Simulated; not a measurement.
Reactions of `C[CH](C)[InH2]`.

Isolated molecules relaxed with PBE0-D4/def2-TZVP; ΔE leaves out vibrations. CBS: MP2 limit from def2 TZ/QZ plus the TZ coupled-cluster correction, frozen cores. This one scheme is used for every species, atoms too. Functionals use def2-TZVPP. Open shells (•) are unrestricted, without spin–orbit coupling. Spin–orbit coupling would lower the free atoms: a little for C; strongly for In. def2 core potentials past Kr. For In, Se outer-core shells are correlated without core-valence functions, so the limit isn't a true one: a few kJ/mol of doubt a bond, and 10 to 20 or more in all where bonds break to atoms. Scalar relativity is left out up to krypton. Each species was taken in one conformer, which may not be the lowest.

```json
{"reaction": "`C[CH](C)[InH2]` + `C=[C]([AlH2])S` → `C=[C]([AlH2])SC` + `C[CH2][InH2]`", "ωB97X-V (kcal/mol)": "-0.4", "CCSD(T)/CBS(def2) (kcal/mol)": "0.7"}
{"reaction": "`C[CH](C)[InH2]` + H–F → `[F][InH2]` + `CCC`", "ωB97X-V (kcal/mol)": "-31.0", "CCSD(T)/CBS(def2) (kcal/mol)": "-26.9"}
{"reaction": "`C[CH](C)[InH2]` → 3 C• + 9 H• + In•", "ωB97X-V (kcal/mol)": "1062.1", "CCSD(T)/CBS(def2) (kcal/mol)": "1060.8"}
{"reaction": "`C[CH](C)[InH2]` → `[CH2]` (triplet) + `C[CH2][InH2]`", "ωB97X-V (kcal/mol)": "104.4", "CCSD(T)/CBS(def2) (kcal/mol)": "103.0"}
{"reaction": "`C[CH](C)[InH2]` + `N=C(O)O` → `COC(=N)O` + `C[CH2][InH2]`", "ωB97X-V (kcal/mol)": "6.6", "CCSD(T)/CBS(def2) (kcal/mol)": "8.6"}
{"reaction": "`C[CH](C)[InH2]` + H₂S → `[SH][InH2]` + `CCC`", "ωB97X-V (kcal/mol)": "-34.8", "CCSD(T)/CBS(def2) (kcal/mol)": "-33.4"}
{"reaction": "`C[CH](C)[InH2]` + H₂ → `[InH3]` + `CCC`", "ωB97X-V (kcal/mol)": "-15.9", "CCSD(T)/CBS(def2) (kcal/mol)": "-12.0"}
{"reaction": "`C[CH](C)[InH2]` → `[InH3]` + `C=CC`", "ωB97X-V (kcal/mol)": "24.1", "CCSD(T)/CBS(def2) (kcal/mol)": "25.0"}
{"reaction": "`C[CH](C)[InH2]` → `[CH3][In]([CH3])[CH3]`", "ωB97X-V (kcal/mol)": "-14.9", "CCSD(T)/CBS(def2) (kcal/mol)": "-17.3"}
{"reaction": "`C[CH](C)[InH2]` + H₂Se → `[SeH][InH2]` + `CCC`", "ωB97X-V (kcal/mol)": "-39.4", "CCSD(T)/CBS(def2) (kcal/mol)": "-38.6"}
```

Largest T1 diagnostic: 0.016, for `[F][InH2]`.

Wall-clock times of runs on species here (2 to 13 atoms): PBE0-D4/def2-TZVPP single point (18 runs), 0.05 to 7 s each on 2 to 4 threads; wB97X-V/def2-TZVPP single point (18 runs), 0.15 to 18 s each on 2 to 4 threads; PBE0-D4/def2-TZVP relaxation (18 runs), 0.15 to 79 s each on 2 to 4 threads; CCSD(T)/def2-TZVPP single point (18 runs), 0.1 s to 6.6 min each on 2 to 4 threads, plus one NVIDIA H100 GPU for one of the runs; PBE0-D4/def2-TZVP vibrational analysis (18 runs), 0.15 s to 10 min each on 2 to 4 threads. They ran on various AMD EPYC and Arm Neoverse processors (where recorded). Some hosts and some GPUs were shared, and the program was a development build.
